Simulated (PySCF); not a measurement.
## Basis-set dependence of population analyses: `BCBB(C)C`

Compound: C3H11B3.
Atom-mapped SMILES: `[BH2:1][CH2:2][BH:3][B:4]([CH3:5])[CH3:6]` (hydrogens: H7, H8 on B1; H9, H10 on C2; H11 on B3; H12, H13, H14 on C5; H15, H16, H17 on C6)

PBE0 throughout (PySCF), one geometry, spherical d and f functions. One conformer (not necessarily the lowest) at the PBE0-D3(BJ)/def2-SVP geometry, without solvent, vibrations or thermal averaging. Atoms taken as equivalent share a column and are averaged. The first 7 of 9 kinds of atom are listed.

Mulliken charges (e):

```
        basis  functions      B1      C2      B3      B4   C5/C6   H7/H8  H9/H10
       STO-3G         41  +0.160  -0.348  +0.132  +0.225  -0.334  -0.050  +0.089
        6-31G         76  +0.202  -0.710  +0.157  +0.481  -0.735  -0.034  +0.190
       6-31G*        106  +0.089  -0.594  +0.073  +0.382  -0.712  -0.009  +0.192
     def2-SVP        139  +0.019  -0.145  -0.027  -0.038  -0.143  -0.020  +0.075
6-311+G(2d,p)        228  +0.009  -0.456  +0.196  +0.281  -0.668  -0.004  +0.166
    def2-TZVP        252  -0.057  -0.229  -0.061  +0.060  -0.435  +0.014  +0.130
```

IAO charges (e):

| basis | functions | B1 | C2 | B3 | B4 | C5/C6 | H7/H8 | H9/H10 |
| --- | --- | --- | --- | --- | --- | --- | --- | --- |
| STO-3G | 41 | +0.088 | -0.510 | +0.086 | +0.187 | -0.509 | -0.002 | +0.156 |
| 6-31G | 76 | +0.049 | -0.527 | +0.061 | +0.211 | -0.564 | +0.008 | +0.174 |
| 6-31G* | 106 | +0.067 | -0.520 | +0.071 | +0.211 | -0.545 | +0.001 | +0.168 |
| def2-SVP | 139 | +0.058 | -0.512 | +0.069 | +0.204 | -0.535 | +0.002 | +0.168 |
| 6-311+G(2d,p) | 228 | +0.053 | -0.529 | +0.065 | +0.213 | -0.563 | +0.006 | +0.174 |
| def2-TZVP | 252 | +0.053 | -0.529 | +0.065 | +0.213 | -0.563 | +0.006 | +0.174 |

Some averages cover members that differ in this geometry, most widely: H9/H10, Mulliken in 6-311+G(2d,p) +0.138 to +0.195; H9/H10, IAO in def2-SVP +0.142 to +0.195; H9/H10, IAO in 6-311+G(2d,p) +0.148 to +0.200; H9/H10, IAO in def2-TZVP +0.149 to +0.200 e.

**Question.** Which scheme is steadiest as the basis changes?

**Answer.** Largest range over the bases for any column: IAO 0.05 e, Mulliken 0.59 e. IAO charges move least and Mulliken charges most, counted in e. Without the minimal STO-3G basis the ranges are IAO 0.03, Mulliken 0.59 e.

**Question.** How much do the charges still move between the two largest bases, 6-311+G(2d,p) and def2-TZVP?

**Answer.** At most, over all atoms: Mulliken 0.257 e, IAO 0.000 e.

**Question.** What do the same runs give for the total energy, the frontier levels and the dipole moment?

**Answer.** 
```tsv
basis	energy (Eh)	HOMO (eV)	LUMO (eV)	μ (D)
STO-3G	-192.8746	-5.81	1.34	1.11
6-31G	-195.1449	-7.17	-1.28	1.34
6-31G*	-195.1803	-7.14	-1.26	1.33
def2-SVP	-195.0468	-7.30	-1.51	1.33
6-311+G(2d,p)	-195.2399	-7.37	-1.63	1.25
def2-TZVP	-195.2520	-7.35	-1.60	1.28
```

The dipole is fixed by the density alone, so its range of 0.23 D shows that the density itself changes with the basis, not only its division among atoms.

Wall time of the runs with 17 atoms in the input: PBE0/STO-3G NMR shielding, 3.5 s; PBE0/6-31G NMR shielding, 6.4 s; PBE0/6-31G* NMR shielding, 9.2 s; PBE0/def2-SVP NMR shielding, 12 s; PBE0/6-311+G(2d,p) NMR shielding, 26 s; PBE0/def2-TZVP NMR shielding, 32 s. They ran on one thread (processor not recorded). This isn't a like-for-like benchmark.
